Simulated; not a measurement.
Task: These are the eigenvalues of the occupied orbitals of an atom or ion with whole-number occupations (hartree). Method: scalar-relativistic Kohn-Sham, r2SCAN, spin-polarised, spherical densities, finite nucleus; meta-GGA in the generalised Kohn-Sham scheme; Fermi nuclear charge, rms radius of each element as measured or else 0.836 A^(1/3) + 0.57 fm; computed with a radial shooting solver on a logarithmic mesh with Libxc functionals.

orbital  eigenvalue
1s up     -6728.950
1s down   -6728.950
2s up     -1359.072
2s down   -1359.070
2p up     -1034.385
2p down   -1034.384
3s up     -362.9399
3s down   -362.9396
3p up     -275.8833
3p down   -275.8829
3d up     -220.7757
3d down   -220.7747
4s up     -102.7642
4s down   -102.7630
4p up     -74.52083
4p down   -74.52007
4d up     -53.44810
4d down   -53.44703
4f up     -33.61110
4f down   -33.60993
5s up     -26.04791
5s down   -26.04433
5p up     -16.77907
5p down   -16.77621
5d up      -9.16879
5d down    -9.16635
6s up      -4.49217
6s down    -4.48256
5f up      -2.16698
5f down    -2.16241
6p up      -2.08174
6p down    -2.06207
6d up      -0.30906
6d down    -0.27840
7p up      -0.07811

Which element is it, and in what charge state? The configuration may be excited. Open shells, if any, are filled with parallel spins first.

Result: Z = 110, darmstadtium, charge 0: Ds in [Rn] 5f14 6d9 7p1. The list shows which subshells hold electrons but not how many an open one holds; the 1s level, -6729 hartree, gives Z - s = 116.0 by -(Z - s)^2/2, which with screening and relativity narrows Z to a few neighbours, and the depths of the outer levels then fix element, charge and occupations together.

Run time: the calculation behind this took 0.35 s of wall time on one thread (processor not recorded).
